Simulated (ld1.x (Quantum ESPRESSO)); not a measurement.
# F TM: all-electron and pseudo phase curves

```
Element                 : F
Generator               : ld1.x (Quantum ESPRESSO) 7.5
Type                    : norm-conserving Troullier–Martins (Kleinman–Bylander form)
Functional              : BP86
Relativity              : non-relativistic
Frozen core             : [He]
Valence charge          : 7
Reference configuration : 2s2 2p5
Partial waves           : 2s (bound): rc 0.80 bohr; 2p (bound): rc 1.65 bohr; 3d channel at 0.05 Ry: rc 1.70 bohr
Local potential         : all-electron potential smoothed inside 1.10 bohr (lloc = -1)
Core correction         : none
```

The phase is arctan(r·u′/u) with u = r·R(r), unwrapped; energies in Ry, scanned from -4 to 5 Ry. A pole is an energy at which the radial function vanishes at the test radius. The pseudo phase is shifted by a multiple of π to meet the all-electron one at the reference energy, and phase errors are pseudo minus all-electron; the curves can meet again beyond the range given. Levels narrower than the energy grid can be missing from the lists of poles.

```csv
channel,radius (bohr),reference energy (Ry),"poles, all-electron","poles, pseudo",unbroken range about the reference energy with phases within 0.05 rad,phase error 1 Ry above the reference energy (rad)
s,1.84,-2.20,-1.70,-1.70,the whole range,+0.000
p,1.84,-0.82,-0.24,-0.23,below 2.3,+0.005
d,1.84,0.05,none,none,the whole range,+0.000
```

Phases in the p channel:

```csv
E (Ry),all-electron,pseudo
-4.00,1.283,1.284
-3.76,1.271,1.272
-3.52,1.258,1.259
-3.28,1.243,1.244
-3.04,1.225,1.226
-2.80,1.203,1.204
-2.56,1.175,1.177
-2.32,1.139,1.141
-2.08,1.089,1.091
-1.84,1.014,1.016
-1.60,0.887,0.891
-1.36,0.632,0.636
-1.12,0.026,0.030
-0.88,-0.844,-0.844
-0.64,-1.294,-1.293
-0.40,-1.492,-1.490
-0.16,-1.602,-1.599
0.08,-1.674,-1.669
0.32,-1.728,-1.722
0.56,-1.773,-1.766
0.80,-1.814,-1.804
1.04,-1.853,-1.841
1.28,-1.894,-1.879
1.52,-1.938,-1.917
1.76,-1.987,-1.960
2.00,-2.044,-2.009
2.24,-2.113,-2.065
2.48,-2.200,-2.133
2.72,-2.312,-2.217
2.96,-2.460,-2.324
3.20,-2.658,-2.462
3.44,-2.914,-2.643
3.68,-3.214,-2.871
3.92,-3.514,-3.140
4.16,-3.770,-3.418
4.40,-3.967,-3.668
4.64,-4.114,-3.870
4.88,-4.224,-4.026
```

The run behind this took 1.1 s (wall time) on one thread (processor not recorded).
